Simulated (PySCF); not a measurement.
Spectrum to structure. Method: TDDFT PBE0/def2-SVPD, vertical, gas phase, core orbitals frozen in the response in PySCF. Geometries: GFN2-xTB, one conformer each.

```tsv
state	ν̃ (cm⁻¹)	f	main configurations (H = HOMO, L = LUMO)
S1	67180	0.034	H→L (93%)
S2	69510	0.011	H→L+1 (69%), H-1→L (19%)
S3	70930	0.099	H-1→L (65%), H→L+1 (24%)
S4	71580	0.0000	H-2→L (86%)
S5	73540	0.024	H-1→L+1 (83%), H-1→L (11%)
S6	74310	0.0001	H→L+3 (65%), H-2→L+1 (20%), H-2→L (11%)
```

Triplets computed (Tamm–Dancoff): 7.65, 8.07 eV.

Task: Which structure fits?
A. `F[SiH2]CC(F)=C`
B. `FC([SiH2]C)(F)F`
C. `C[C@@H](F)[SiH2][SiH2]F`
D. `C/C(F)=C\[SiH2]F`
E. `FCC[SiH2]F`

Result: B. Its S1, at 8.33 eV, is the highest among the candidates; the nearest of the others has S1 at 7.55 eV. S1 is HOMO→LUMO (93%). Löwdin shares by element: HOMO fluorine 27% or more, carbon 23% or more, silicon 20% (atoms not listed hold the other 29%); LUMO silicon 34%, hydrogen 19% or more, carbon 18% or more (atoms not listed hold the other 29%). At the same level the other candidates give, for their lowest levels:
- `C[C@@H](F)[SiH2][SiH2]F`: 6.20 eV (f 0.029); 6.70 eV (f 0.044); 7.01 eV (f 0.011); 7.23 eV (f 0.011); 7.61 eV (f 0.003); T1 5.42 eV; HOMO -8.31, LUMO -0.96 eV
- `C/C(F)=C\[SiH2]F`: 6.24 eV (f 0.197); 7.23 eV (f 0.075); 7.28 eV (f 0.005); 7.51 eV (f 0.112); 7.71 eV (f 0.045); T1 4.16 eV; HOMO -7.81, LUMO -0.83 eV
- `C=C(F)C[SiH2]F`: 6.21 eV (f 0.020); 6.83 eV (f 0.015); 7.23 eV (f 0.410); 7.76 eV (f 0.060); 7.95 eV (f 0.003); T1 4.39 eV; HOMO -7.49, LUMO -0.22 eV
- `FCC[SiH2]F`: 7.55 eV (f 0.003); 8.18 eV (f 0.011); 8.25 eV (f 0.007); 8.66 eV (f 0.005); 8.97 eV (f 0.171); T1 7.14 eV; HOMO -8.94, LUMO 0.03 eV

Conformer computed: `[CH3:1][SiH2:2][C:3]([F:4])([F:5])[F:6]`: C1–Si2–C3–F4 -60°.

Cost: 5 timed runs behind this (TDDFT PBE0/def2-SVPD; inputs of 11 to 14 atoms) needed 15 to 36 s of wall time each (median 21 s), on one thread of various Arm Neoverse and Intel Xeon processors. The hosts were shared with other jobs.
